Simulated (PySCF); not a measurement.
H₄Al₂Br₂, singlet, geometry from GFN2-xTB (such geometries of metal compounds can be far from the true shape); PySCF with DF-HF/def2-SVP.

Input for PySCF:
```python
from pyscf import gto, scf

mol = gto.Mole()
mol.atom = '''
    Al    1.64227648    0.01034477    0.00404485
    Al   -1.64222018   -0.01035584   -0.01417910
    Br   -0.01129434    1.79173184    0.00034362
    H     2.30932075    0.01610151    1.38494013
    H     2.31132164    0.01300120   -1.37615828
    Br    0.01126808   -1.79172667    0.00438368
    H    -2.32456560   -0.01310367    1.35922913
    H    -2.29588952   -0.01603586   -1.40172127
'''
mol.basis = 'def2-svp'
mol.verbose = 4
mol.build()

mf = scf.RHF(mol)
mf = mf.density_fit(auxbasis='def2-universal-jkfit')
mf.kernel()
```

It wrote (shortened):

```
PySCF version 2.14.0

[INPUT] verbose = 4
[INPUT] num. atoms = 8
[INPUT] num. electrons = 100
[INPUT] charge = 0
[INPUT] spin (= nelec alpha-beta = 2S) = 0
[INPUT] symmetry False subgroup None
[INPUT] Mole.unit = angstrom
[INPUT] Symbol           X                Y                Z      unit          X                Y                Z       unit  Magmom
[INPUT]  1 Al     1.642276480000   0.010344770000   0.004044850000 AA    3.103452768015   0.019548782122   0.007643658715 Bohr   0.0
[INPUT]  2 Al    -1.642220180000  -0.010355840000  -0.014179100000 AA   -3.103346376434  -0.019569701390  -0.026794615693 Bohr   0.0
[INPUT]  3 Br    -0.011294340000   1.791731840000   0.000343620000 AA   -0.021343209358   3.385882466263   0.000649347691 Bohr   0.0
[INPUT]  4 H      2.309320750000   0.016101510000   1.384940130000 AA    4.363983751275   0.030427444092   2.617157544620 Bohr   0.0
[INPUT]  5 H      2.311321640000   0.013001200000  -1.376158280000 AA    4.367764885381   0.024568707291  -2.600562253253 Bohr   0.0
[INPUT]  6 Br     0.011268080000  -1.791726670000   0.004383680000 AA    0.021293585150  -3.385872696379   0.008283954618 Bohr   0.0
[INPUT]  7 H     -2.324565600000  -0.013103670000   1.359229130000 AA   -4.392792342585  -0.024762347527   2.568570796231 Bohr   0.0
[INPUT]  8 H     -2.295889520000  -0.016035860000  -1.401721270000 AA   -4.338602405059  -0.030303383572  -2.648869303278 Bohr   0.0

nuclear repulsion = 675.517507625209
number of shells = 52
number of NR pGTOs = 248
number of NR cGTOs = 120
basis = def2-svp
ecp = {}

******** <class 'pyscf.df.df_jk.DFRHF'> ********
method = DFRHF
initial guess = minao
damping factor = 0
level_shift factor = 0
DIIS = <class 'pyscf.scf.diis.CDIIS'>
diis_start_cycle = 1
diis_space = 8
diis_damp = 0
SCF conv_tol = 1e-09
SCF conv_tol_grad = None
SCF max_cycles = 50
direct_scf = False
Set gradient conv threshold to 3.16228e-05
Initial guess from minao.
******** <class 'pyscf.df.df.DF'> ********
auxbasis = def2-universal-jkfit
init E= -5628.27173022626
  HOMO = -0.319797122391858  LUMO = 0.0418048846477754  gap/eV = 9.83969
cycle= 1 E= -5630.31032544293  delta_E= -2.04  |g|= 0.306  |ddm|= 2.59
  HOMO = -0.427060703891398  LUMO = 0.060324022581189  gap/eV = 13.26241
cycle= 2 E= -5630.34952825563  delta_E= -0.0392  |g|= 0.107  |ddm|= 0.565
  HOMO = -0.413351478924162  LUMO = 0.0788423480568987  gap/eV = 13.39328
cycle= 3 E= -5630.3537656334  delta_E= -0.00424  |g|= 0.0324  |ddm|= 0.171
  HOMO = -0.414581823343946  LUMO = 0.0793874190334707  gap/eV = 13.44159
cycle= 4 E= -5630.35425393158  delta_E= -0.000488  |g|= 0.00547  |ddm|= 0.0715
  HOMO = -0.415083013537578  LUMO = 0.0789837029831517  gap/eV = 13.44424
cycle= 5 E= -5630.35426456603  delta_E= -1.06e-05  |g|= 0.00146  |ddm|= 0.00965
  HOMO = -0.41512173533035  LUMO = 0.0789120850557863  gap/eV = 13.44334
cycle= 6 E= -5630.35426575986  delta_E= -1.19e-06  |g|= 0.000396  |ddm|= 0.0035
  HOMO = -0.415144488457417  LUMO = 0.0789038013530057  gap/eV = 13.44374
cycle= 7 E= -5630.35426589173  delta_E= -1.32e-07  |g|= 8.75e-05  |ddm|= 0.00131
  HOMO = -0.415137818602188  LUMO = 0.0789081878235649  gap/eV = 13.44368
cycle= 8 E= -5630.35426589755  delta_E= -5.82e-09  |g|= 1.32e-05  |ddm|= 0.00027
  HOMO = -0.415139182979408  LUMO = 0.0789072791083649  gap/eV = 13.44369
cycle= 9 E= -5630.35426589765  delta_E= -9.82e-11  |g|= 1.95e-06  |ddm|= 3.63e-05
  HOMO = -0.415139104939671  LUMO = 0.0789073006388943  gap/eV = 13.44369
Extra cycle  E= -5630.35426589766  delta_E= -1.18e-11  |g|= 7.99e-07  |ddm|= 4.89e-06
converged SCF energy = -5630.35426589766
```
